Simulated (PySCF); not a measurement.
Computed with PBE-D3(BJ)/def2-TZVP // r2SCAN-D4/def2-SVP run with PySCF. Isolated molecules, 0 K electronic values unless said otherwise. One relaxed conformer stands for a flexible species; it need not be the lowest. 

Reference species: [Zr(Br)4] (neutral, multiplicity 1).

```
Item                    Value
-------------------  --------
LUMO                 -3.61 eV
HOMO–LUMO gap         4.05 eV
HOMO                 -7.66 eV
coordination number         4
```

Changed species: [Zr(OCH3)4] (0 of 4 OCH3 replaced by Br; the reference has 4 of 4 OCH3 replaced by Br).

Problem. Predict the effect on the LUMO, HOMO–LUMO gap, HOMO and coordination number.

Solution. the LUMO rises by 3.08 eV, to -0.53 eV; the HOMO–LUMO gap increases by 1.42 eV, to 5.47 eV; the HOMO increases by 1.66 eV, to -6.00 eV; the coordination number hardly moves.
